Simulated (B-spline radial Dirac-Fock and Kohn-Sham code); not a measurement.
Internal conversion coefficients of Fr at 84.1 keV

Z = 87 (francium), transition energy 84.1 keV. Level of theory: a Dirac-Hartree-Slater potential of the neutral atom with a Latter tail (no hole, which puts coefficients of high multipoles low close above an edge), finite nucleus with surface currents; a B-spline atomic structure program. The K shell is not open to conversion at this energy. Subshells that would emit electrons below 1 keV are left out.

```
subshell  electron energy (keV)        E1       E3      E5        M2     M4
      L1                  65.46    0.0616     9.44    1940      50.9   4370
      L2                  66.19    0.0349      265   59200      5.43    714
      L3                  69.07    0.0340      182   37500      15.0  23200
      M1                  79.45    0.0142     3.18     828      13.4   1700
      M2                  79.77   0.00788     77.6   22900      1.58    273
      M3                  80.44   0.00811     53.1   12800      4.30   8350
      M4                  80.96  0.000671     2.50   13800    0.0720    174
      M5                  81.10  0.000763     3.58   11400   0.00469    689
      N1                  82.95   0.00376    0.926     258      3.68    509
      N2                  83.12   0.00202     21.1    6670     0.428   79.4
      N3                  83.29   0.00207     14.2    3570      1.14   2350
      N4                  83.50  0.000187    0.735    4240    0.0213   53.6
      N5                  83.52  0.000211     1.05    3480   0.00135    209
      N6                  83.83  2.56e-06  0.00169    30.2  1.85e-05  0.482
      N7                  83.83  3.10e-06  0.00104    37.3  9.22e-06  0.199
   total                            0.173      644  183000      97.5  43500
```

Question: For a pure M4 transition, what fraction of decays emits a photon?

Answer: 1/(1 + α) = 2.30e-05 with the total α = 43500; the total includes the outer subshells that are not listed.

Values without a named source are computed, but for edge energies of neutral atoms, which are taken from tables.
